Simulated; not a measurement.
Gas-phase electronic energies from the program, PBE0-D4/def2-TZVP geometries. CCSD(T)/CBS is the MP2 limit (def2-TZVPP, def2-QZVPP) plus CCSD(T) − MP2 in def2-TZVPP, frozen cores. This one scheme is used for every species. Functionals use def2-TZVPP. HSE06 is defined as in plane-wave codes. For Mg outer-core shells are correlated without core-valence functions, which leaves a few kJ/mol of doubt a bond. One conformer a species, not always the lowest.

`C[CH2][Mg][CH3]` + `ClBCl` → `[CH3][MgH]` + `CCB(Cl)Cl`  (redistribution)

(1) Is it downhill or uphill in electronic energy at CCSD(T)/CBS, and by how much? (An estimate is asked.)

(2) What do these levels give: r2SCAN-D4, PBE0-D4, r2SCANh-D4, HSE06-D4, ωB97X-V, ωB97M-V, B2PLYP, PBE, r2SCAN0, BHLYP, CAM-B3LYP, HF/def2-TZVPP? (Best estimate.)

Largest T1 diagnostic among the species: 0.012.

Answers

(1) The program gave: Downhill: ΔE = -37.1 kJ/mol.

(2) The program gave: r2SCAN-D4 -48.1, PBE0-D4 -48.5, r2SCANh-D4 -48.9, HSE06-D4 -47.8, ωB97X-V -50.2, ωB97M-V -48.5, B2PLYP -38.3, PBE -38.1, r2SCAN0 -48.4, BHLYP -43.1, CAM-B3LYP -43.5, HF/def2-TZVPP -48.5 kJ/mol.

Leaving LDA and LC-ωPBE aside and taking each functional with its dispersion term where it has one, the values, not all of them listed here, spread over 31.3 kJ/mol, from B97M-V to B2PLYP. LDA lies −15.8 kJ/mol from PBE without D4. At CCSD(T), def2-SVP lies −10.9 kJ/mol from the extrapolated value and def2-TZVPP −5.0 kJ/mol.

Wall-clock times of runs on species here (4 to 12 atoms): LC-wPBE/def2-TZVPP single point (3 runs), 0.6 to 2.5 s each; r2SCANh-D4/def2-TZVPP single point (4 runs), 1.1 to 5.5 s each; PBE0-D4/def2-TZVP relaxation (4 runs), 2.3 to 32 s each; CCSD(T)/def2-TZVPP single point (4 runs), 2.9 s to 2.3 min each. They ran on 2 to 4 threads of various AMD EPYC and Arm Neoverse processors. The hosts were shared, and the program was a development build.
